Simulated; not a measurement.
Input:

Input:
```yaml
crystal:
  periodic: [false, false, false]
  atoms:
    - {symbol: Ge, position_ang: [0.45031041, 0.44393230, -0.32386016]}
    - {symbol: O, position_ang: [-0.85024685, 1.29591660, -0.93438139]}
    - {symbol: Cl, position_ang: [-0.44752695, -1.44548037, 1.04932800]}
basis:
  gaussian:
    orbitals: def2-TZVPD
hamiltonian:
  xc: {name: B3LYP}
total_charge: -1
output: {forces: true}
```

### Question
Which total energy does the run end on?

### Answer
-2612.66314 Eh (B3LYP/def2-TZVPD). The basis has 140 functions.
